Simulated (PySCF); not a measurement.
Series: lone-pair M6O8 cages. All species are isolated molecules in the gas phase. Each species was relaxed from one start; no search for lower structures was made at this level. In the def2 sets, heavy atoms carry core potentials. Strings in code marks are SMILES.

Computed with B3LYP-D3(BJ)/def2-SVP // PBE0-D3(BJ)/def2-SVP (PySCF). B3LYP has the VWN-RPA correlation part, as in Gaussian. Delta-SCF ions had no search for a lower state. 

```json
[
 {"species": "Sn6O4(OH)4", "vertical ionisation energy (Delta-SCF) (eV)": "7.44", "LUMO (eV)": "-0.57", "HOMO (eV)": "[?]"},
 {"species": "Sn6O4(OCH3)4", "vertical ionisation energy (Delta-SCF) (eV)": "7.43", "LUMO (eV)": "-0.55", "HOMO (eV)": "-6.08"},
 {"species": "Pb6O4(OH)4", "vertical ionisation energy (Delta-SCF) (eV)": "–", "LUMO (eV)": "-0.34", "HOMO (eV)": "-5.87"},
 {"species": "[Bi6O8]2+", "vertical ionisation energy (Delta-SCF) (eV)": "[?]", "LUMO (eV)": "-8.97", "HOMO (eV)": "-14.48"}
]
```

Problem. Fill in the missing entries.

Solution. 
- Sn6O4(OH)4, HOMO (eV): -6.01
- [Bi6O8]2+, vertical ionisation energy (Delta-SCF) (eV): 16.05
